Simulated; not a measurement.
Reactions of C2H7BFN (`BCC(N)F`).

Calculated with an electronic-structure code (gas phase, PBE0-D4/def2-TZVP geometries, no zero-point term in ΔE). CCSD(T)/CBS is the MP2 limit (def2-TZVPP, def2-QZVPP) plus CCSD(T) − MP2 in def2-TZVPP, frozen cores. This one scheme is used for every species. DFT in def2-TZVPP. One conformer a species, not always the lowest. Close contacts that the SMILES don't draw, and that count in the energies: Al···N 2.15 Å in `NC(F)[B](F)[AlH2]`.

```json
{"reaction": "`BCC(N)F` + `CN[SiH2]N` → `BN(C)[SiH2]N` + `CC(N)F`", "r2SCAN-D4 (eV)": "-1.50", "ωB97M-V (eV)": "-1.48", "B2PLYP (eV)": "-1.50"}
{"reaction": "`BCC(N)F` + `BCCCl` → `BBCCCl` + `CC(N)F`", "r2SCAN-D4 (eV)": "-0.04", "ωB97M-V (eV)": "0.07", "B2PLYP (eV)": "0.04"}
{"reaction": "`BCC(N)F` + `B[NH][AlH2]` → `BC[N](B)[AlH2]` + `NCF`", "r2SCAN-D4 (eV)": "0.60", "ωB97M-V (eV)": "0.61", "B2PLYP (eV)": "0.61"}
{"reaction": "`BCC(N)F` + `N=CCl` → `B/N=C\\Cl` + `CC(N)F`", "r2SCAN-D4 (eV)": "-1.37", "ωB97M-V (eV)": "-1.23", "B2PLYP (eV)": "-1.33"}
{"reaction": "`BCC(N)F` + HCl → `BCCl` + `NCF`", "r2SCAN-D4 (eV)": "0.45", "ωB97M-V (eV)": "0.46", "B2PLYP (eV)": "0.40"}
{"reaction": "`BCC(N)F` + `O[SiH3]` → `BO[SiH3]` + `CC(N)F`", "r2SCAN-D4 (eV)": "-1.44", "ωB97M-V (eV)": "-1.43", "B2PLYP (eV)": "-1.50"}
{"reaction": "`BCC(N)F` + `C=C=N` → `BN=C=C` + `CC(N)F`", "r2SCAN-D4 (eV)": "-1.39", "ωB97M-V (eV)": "-1.26", "B2PLYP (eV)": "-1.38"}
{"reaction": "`BCC(N)F` + `F[BH][AlH2]` → `NC(F)[B](F)[AlH2]` + `BC`", "r2SCAN-D4 (eV)": "-0.76", "ωB97M-V (eV)": "-0.71", "B2PLYP (eV)": "-0.62"}
{"reaction": "`BCC(N)F` + `OCO` → `BOCO` + `CC(N)F`", "r2SCAN-D4 (eV)": "-1.46", "ωB97M-V (eV)": "-1.44", "B2PLYP (eV)": "-1.50"}
{"reaction": "`BCC(N)F` + `OCS` → `NC(F)OCS` + `BC`", "r2SCAN-D4 (eV)": "-0.09", "ωB97M-V (eV)": "-0.05", "B2PLYP (eV)": "-0.06"}
```

(1) Give the CCSD(T)/CBS values in the same order. (Best estimate.)

Largest T1 diagnostic: 0.017, for `BN=C=C`.

Answers

(1) Computed: -1.49, 0.06, 0.61, -1.21, 0.47, -1.44, -1.28, -0.66, -1.44, 0.01 eV.

Wall-clock times of runs on species here (2 to 14 atoms): PBE0-D4/def2-TZVPP single point (24 runs), 0.2 to 3.8 s each; B97M-V/def2-TZVPP single point (19 runs), 0.7 to 12 s each; PBE0-D4/def2-TZVP relaxation (24 runs), 0.65 to 47 s each; PBE0-D4/def2-TZVP vibrational analysis (19 runs), 1.5 s to 3.3 min each. They ran on 2 to 4 threads of various AMD EPYC, Arm Neoverse and Intel Xeon processors (where recorded). Some hosts were shared with other jobs. The program was a development build.
